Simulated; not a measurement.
Polarisabilities and homonuclear dispersion coefficients (atomic units). Method: scalar-relativistic Kohn-Sham, LB94 model potential, spin-polarised, spherical densities, finite nucleus; open shells are filled with parallel spins first (spin-orbit coupling, left out, can overturn this in heavy ions); Fermi nuclear charge, rms radius of each element as measured or else 0.836 A^(1/3) + 0.57 fm; computed with a radial shooting solver on a logarithmic mesh with Libxc functionals. Response by self-consistent Sternheimer equations with the Hartree and adiabatic LDA kernel, the relativistic mass of each level held fixed and spin-orbit coupling left out. For heavy and open-shell atoms this level of theory can miss by tens of per cent. "Uncoupled" leaves out the induced potential. Quadrupole and octupole values are given only where no p, d or f shell is open.

| species | configuration | alpha1 (bohr^3) | alpha1, uncoupled | alpha2 (bohr^5) | alpha3 (bohr^7) | C6 | C8 |
|---|---|---|---|---|---|---|---|
| Ge3+ | [Ar] 3d10 4s1 | 5.144 | 6.886 | 9.400 | 37.66 | 12.00 | 140.4 |
| No+ | [Rn] 5f14 7s1 | 33.02 | 53.78 | 439.5 | 3582 | 259.7 | 12490 |
| Se3+ | [Ar] 3d10 4s2 4p1 | 5.960 | 9.714 | - | - | 20.37 | - |
| Lu2+ | [Xe] 4f14 6s1 | 25.17 | 36.28 | - | - | 146.0 | - |
| Be3+ | 1s1 | 0.01837 | 0.01834 | 0.003990 | 0.002226 | 0.001690 | 0.002101 |
| Ru3+ | [Kr] 4d5 | 5.172 | 7.482 | - | - | 24.01 | - |

Timing: 6 timed runs behind this needed 0.13 to 4.4 s of wall time each (median 1.8 s), on one thread (processor not recorded).
